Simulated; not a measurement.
The same ligand exchange along the group F, Cl, Br.

Isolated molecules relaxed with PBE0-D4/def2-TZVP; ΔE leaves out vibrations. CBS: MP2 limit from def2 TZ/QZ plus the TZ coupled-cluster correction, frozen cores. This one scheme is used for every species. DFT in def2-TZVPP. For Br outer-core shells are correlated without core-valence functions, which leaves a few kJ/mol of doubt a bond. Scalar relativity is left out up to krypton. Each species was taken in one conformer, which may not be the lowest.

```json
{"reaction": "`FB(S)S` + CH₃OH → `COB(S)S` + H–F", "ωB97M-V (kJ/mol)": "4", "CCSD/CBS(def2) (kJ/mol)": "-1", "CCSD(T)/CBS(def2) (kJ/mol)": "-4"}
{"reaction": "`SB(S)Cl` + CH₃OH → `COB(S)S` + HCl", "ωB97M-V (kJ/mol)": "-43", "CCSD/CBS(def2) (kJ/mol)": "-43", "CCSD(T)/CBS(def2) (kJ/mol)": "-42"}
{"reaction": "`SB(S)Br` + CH₃OH → `COB(S)S` + HBr", "ωB97M-V (kJ/mol)": "-51", "CCSD/CBS(def2) (kJ/mol)": "-47", "CCSD(T)/CBS(def2) (kJ/mol)": "-45"}
```

Largest T1 diagnostic: 0.013, for `FB(S)S`.

Wall-clock times of runs on species here: PBE0-D4/def2-TZVP vibrational analysis (7 runs), 1.2 s to 2.3 min each. They ran on 2 to 4 threads of AMD EPYC 7R13 or Arm Neoverse V1 (where recorded). Some shared hosts; development build.
